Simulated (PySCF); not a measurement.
A PySCF script (with the pyscf-properties extension) for the NMR shieldings of `C=C[B@-](P)([PH3+])Br`, C$_{2}$H$_{8}$BBrP$_{2}$, on a GFN2-xTB geometry:

```python
import basis_set_exchange as bse
import numpy as np
from pyscf import gto, dft
from pyscf.prop import nmr

atoms = """
C     0.451538   -2.074344    0.149125
C     0.960058   -1.068947   -0.549273
B     0.380271    0.398879   -0.561992
P     1.593132    1.777608    0.200427
P    -1.389571    0.478203    0.228967
Br   -0.289151    0.983077   -2.389714
H     0.874683   -3.065469    0.154264
H    -0.433003   -1.937784    0.767227
H     1.845247   -1.266992   -1.144960
H     1.455991    1.356455    1.522886
H     0.607412    2.756858    0.361270
H    -2.339965   -0.309855   -0.386555
H    -1.734991    0.259150    1.561742
H    -1.982330    1.712687    0.064419
"""
names = dict.fromkeys(["C", "B", "P", "Br", "H"], "pcSseg-1")
basis = {el: gto.basis.parse(bse.get_basis(n, elements=[el], fmt="nwchem")) for el, n in names.items()}
mol = gto.M(atom=atoms, basis=basis, charge=0, verbose=0)
mf = dft.RKS(mol, xc="PBE0")
mf.grids.level = 2
mf.grids.alignment = dft.numint.BLKSIZE   # the property module wants whole blocks of grid points
mf.conv_tol = 1e-9
mf.kernel()

calc = nmr.RKS(mf)   # GIAO
C = mf.mo_coeff
Co = C[:, mf.mo_occ > 0]
resp = mf.gen_response(singlet=True, hermi=2)
def vind(x):   # induced exchange potential for any number of trial vectors
    d = np.einsum("pi,xij,qj->xpq", C, 2 * x.reshape(-1, C.shape[1], Co.shape[1]), Co, optimize=True)
    return np.einsum("xpq,pi,qj->xij", resp(d - d.transpose(0, 2, 1)), C, Co, optimize=True).ravel()
mo1, _ = nmr.rhf.solve_mo1(calc, with_cphf=vind)
sigma = calc.kernel(mo1)
for i, s in enumerate(sigma):   # ppm
    print("%2d %-2s %9.2f" % (i, mol.atom_pure_symbol(i), np.trace(s) / 3))
```

Q: What are the results?

A: 
```
 0 C      60.18
 1 C      30.18
 2 B     115.83
 3 P     555.57
 4 P     475.09
 5 Br   2509.96
 6 H      26.22
 7 H      26.59
 8 H      24.76
 9 H      30.36
10 H      30.30
11 H      27.31
12 H      26.97
13 H      27.68
```

These numbers come from an equivalent density-fitted implementation of the same equations, which agrees with the script to about 0.01 ppm for H and up to a few tenths of a ppm for heavy atoms, so last digits may differ.

Relativistic effects, spin–orbit coupling among them, are left out; they matter for Br and for the light atoms bonded to it.

Size and cost of the density-fitted run: 180 basis functions, 50 s wall time on 1 thread of an Arm Neoverse N1, shared host; peak memory 0.76 GiB.
